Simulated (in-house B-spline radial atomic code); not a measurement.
Orbital energies and mean radii along the 57-electron series, configuration 1s2 2s2 2p6 3s2 3p6 3d10 4s2 4p6 4d10 4f5/2(6) 4f7/2(5). The effective charge is n√(-2ε), a non-relativistic measure. Computed with an all-electron radial atomic-structure program (B-spline basis): Dirac-Hartree-Fock, jj configuration that fills j = l - 1/2 first, finite nuclei.

```tsv
ion	Z	energy of 4f5/2 (Eh)	mean radius of 4f5/2 (bohr)	energy of 4p1/2 (Eh)	mean radius of 4p1/2 (bohr)	energy of 3d5/2 (Eh)	mean radius of 3d5/2 (bohr)	effective charge of 4f5/2
Pb25+	82	-30.632	0.40749	-54.081	0.37874	-119	0.16148	31.308
Bi26+	83	?	?	?	?	?	?	?
Po27+	84	-35.025	0.38756	-60.183	0.3637	-129.27	0.15667	33.478
At28+	85	-37.32	0.37838	-63.369	0.35653	-134.57	0.15437	34.558
Rn29+	86	?	?	?	?	?	?	?
Fr30+	87	-42.104	0.36136	-70.017	0.34282	-145.52	0.14996	36.706
Ra31+	88	-44.594	0.35346	-73.482	0.33627	-151.16	0.14784	37.776
Ac32+	89	-47.148	0.34593	-77.041	0.32991	-156.91	0.14578	38.843
Th33+	90	-49.767	0.33872	-80.697	0.32373	-162.77	0.14377	39.907
Pa34+	91	?	?	?	?	?	?	?
U35+	92	-55.199	0.32524	-88.305	0.31187	-174.83	0.13992	42.028
```

(1) Fill in the row of Bi26+.

(2) Fill in the row of Rn29+.

(3) Fill in the row of Pa34+.

(4) How does the screening of 4f5/2 change?

## Answers

(1) energy of 4f5/2 (Eh): -32.796; mean radius of 4f5/2 (bohr): 0.39725; energy of 4p1/2 (Eh): -57.087; mean radius of 4p1/2 (bohr): 0.3711; energy of 3d5/2 (Eh): -124.08; mean radius of 3d5/2 (bohr): 0.15904; effective charge of 4f5/2: 32.395.

(2) energy of 4f5/2 (Eh): -39.679; mean radius of 4f5/2 (bohr): 0.36966; energy of 4p1/2 (Eh): -66.647; mean radius of 4p1/2 (bohr): 0.34957; energy of 3d5/2 (Eh): -139.99; mean radius of 3d5/2 (bohr): 0.15213; effective charge of 4f5/2: 35.633.

(3) energy of 4f5/2 (Eh): -52.451; mean radius of 4f5/2 (bohr): 0.33184; energy of 4p1/2 (Eh): -84.452; mean radius of 4p1/2 (bohr): 0.31772; energy of 3d5/2 (Eh): -168.74; mean radius of 3d5/2 (bohr): 0.14182; effective charge of 4f5/2: 40.969.

(4) Z less the effective charge goes from 50.69 at Z = 82 to 49.97 at Z = 92; as the effective charge is taken from the energy by the non-relativistic formula, relativistic binding enters this too.

Run times: 11 timed runs behind this took 0.64 to 1.8 s of wall time each (median 0.93 s), on one thread (processor not recorded).
